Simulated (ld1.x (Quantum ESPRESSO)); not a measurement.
# PBE RRKJ dataset for polonium (Po), scalar-relativistic all-electron reference.

polonium, norm-conserving RRKJ (Kleinman–Bylander form), made with ld1.x (Quantum ESPRESSO) 7.5 (PBE, scalar-relativistic). Core [Kr] 4d10 4f14, reference 5s2 5p6 5d10 6s2 6p2 (charge +2). Waves: 5s (bound): rc 1.40 bohr; 5p (bound): rc 1.10 bohr; 5d (bound): rc 1.55 bohr. Local part: all-electron potential smoothed inside 1.45 bohr (lloc = -1). Core correction: a·sin(br)/r model core, default radius (core density twice the valence density). rho0 = 0.005.

Occupied shells without a wave of their own: 6p, 6s. They enter only through the test configuration that unscreens the potential, and ld1.x also counts them in the model core charge.

Does the generator finish with these settings?

No. ld1.x (Quantum ESPRESSO) 7.5 stopped with "compute_phi: phi has nodes before r_c": the RRKJ expansion in Bessel functions gave a pseudo-wave with a node inside its radius. Before that it printed "This function has    1 nodes for 0 < r <    1.099".

The calculation behind this lasted 0.13 s of wall time on one thread (processor not recorded).
